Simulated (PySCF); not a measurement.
A species of formula C5H15PSi has this rotational fingerprint, computed with PBE0/pcSseg-1 in PySCF (dipole) on a GFN2-xTB geometry, gas phase:

```
Rotational constants : A = 2030, B = 1247, C = 1118 MHz
Dipole components    : |μa| = 0.35 D, |μb| = 0.00 D, |μc| = 1.33 D
Inertial defect      : -202.27 u·Å²
κ                    : -0.72
```

**Question.** Which candidate fits, each taken in the one conformer that was computed?
A. `[CH3:1][SiH2:2][P:3]([CH3:4])[CH:5]([CH3:6])[CH3:7]` with C1–Si2–P3–C4 61°, Si2–P3–C5–C6 -170°
B. `[CH3:1][CH:2]([CH3:3])[P:4]([CH3:5])[CH2:6][SiH3:7]` with C1–C2–P4–C5 -63°, C2–P4–C6–Si7 176°
C. `CP(C)[Si](C)(C)C`
D. `[CH3:1][CH2:2][CH2:3][P:4]([CH3:5])[CH2:6][SiH3:7]` with C1–C2–C3–P4 174°, C2–C3–P4–C5 76°, C3–P4–C6–Si7 -176°
E. `[CH3:1][C:2]([CH3:3])([CH3:4])[CH2:5][SiH2:6][PH2:7]` with C2–C5–Si6–P7 178°, C5–Si6–P7–H 77° and 170°

**Answer.** C. It is CP(C)[Si](C)(C)C, an asymmetric top. The candidates at the same level (rigid rotor, commonest isotopes):

```tsv
SMILES	A (MHz)	B (MHz)	C (MHz)	μa (D)	μb (D)	μc (D)	Δ (u·Å²)	point group	rotor
CC(C)P(C)C[SiH3]	3155	925.4	773.5	0.69	0.02	1.30	-52.91	C1	asymmetric top
CC(C)(C)C[SiH2]P	3460	747.8	721.8	1.15	0.31	0.70	-121.71	–	near-prolate asymmetric top
CCCP(C)C[SiH3]	4495	677.9	631.3	0.80	0.16	1.20	-57.44	C1	near-prolate asymmetric top
C[SiH2]P(C)C(C)C	2816	1071	851.2	0.07	0.46	1.08	-57.81	C1	asymmetric top
CP(C)[Si](C)(C)C	2030	1247	1118	0.35	0.00	1.33	-202.27	near Cs	asymmetric top
```

`C[SiH2]P(C)C(C)C` has A 39 % too high; `CC(C)P(C)C[SiH3]` has A 55 % too high; `CCCP(C)C[SiH3]` has A 121 % too high; `CC(C)(C)C[SiH2]P` has A 70 % too high. No structure here is proved a minimum.

Timing: 5 timed runs behind this (PBE0/pcSseg-1 NMR shielding; inputs of 22 atoms) took 24 s to 2 min of wall time each (median 43 s), on one thread of AMD EPYC 9R45 or Arm Neoverse V1 (where recorded). Some hosts were shared, so the times are rough.
